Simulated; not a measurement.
Results of a calculation; reference values are marked as such.
Pd IV, 43 electrons, occupied as [Kr] 4d7.

Code: a radial shooting solver on a logarithmic mesh with Libxc functionals. Model: scalar-relativistic Kohn-Sham, r2SCAN, spin-polarised, spherical densities, finite nucleus; open shells are filled with parallel spins first (spin-orbit coupling, left out, can overturn this in heavy ions); meta-GGA in the generalised Kohn-Sham scheme; Fermi nuclear charge, rms radius 4.5318 fm.

Energy parts (eV):
total: -137260.040
kinetic: 142379.590
electron-nucleus: -329925.193
Hartree: 54181.005
exchange-correlation: -3895.442

Orbitals (lengths in bohr, moments of r in powers of bohr):
| orbital | occ. | eigenvalue (eV) | <r^2> |
|---|---|---|---|
| 1s up | 1 | -24255.83 | 0.001372 |
| 1s down | 1 | -24255.84 | 0.001372 |
| 2s up | 1 | -3591.267 | 0.02255 |
| 2s down | 1 | -3590.421 | 0.02254 |
| 2p up | 3 | -3221.194 | 0.01778 |
| 2p down | 3 | -3220.573 | 0.01777 |
| 3s up | 1 | -687.3523 | 0.1638 |
| 3s down | 1 | -687.1479 | 0.1638 |
| 3p up | 3 | -564.7655 | 0.1660 |
| 3p down | 3 | -564.4689 | 0.1660 |
| 3d up | 5 | -370.6832 | 0.1525 |
| 3d down | 5 | -370.0461 | 0.1525 |
| 4s up | 1 | -129.9729 | 1.004 |
| 4s down | 1 | -126.8711 | 0.9991 |
| 4p up | 3 | -94.5502 | 1.202 |
| 4p down | 3 | -91.2988 | 1.200 |
| 4d up | 5 | -43.1832 | 1.964 |
| 4d down | 2 | -39.9579 | 2.025 |
| 5s up | 0 | -30.2646 | 6.262 |
| 5s down | 0 | -28.7533 | 6.652 |
| 5p up | 0 | -22.4798 | 8.683 |
| 5p down | 0 | -21.5482 | 9.231 |

The highest occupied level is 4d down at -39.958 eV. Spin moment in Bohr magnetons: 3. The density falls to 0.001 e/bohr^3 at r = 3.10 bohr. The electron density at the nucleus is 1.359e+05 e/bohr^3 (large components only). For comparison, the ionisation energy in NIST's Atomic Spectra Database is 46 eV (theoretical). In exact Kohn-Sham theory the highest level is minus the ionisation energy, but local and semilocal functionals leave it too shallow, through self-interaction and a potential that decays too fast; potentials with the right tail come closer. The spin density at the nucleus is -3.046 e/bohr^3 (1s 0.001, 2s -1.798, 3s 1.491, 4s -2.739). Summed over all electrons, <r^2> = 26.08 bohr^2, which gives a Langevin (diamagnetic) susceptibility term of -20.7 x 10^-6 cm^3/mol.

Timing: the run behind this took 0.18 s on one thread (processor not recorded).
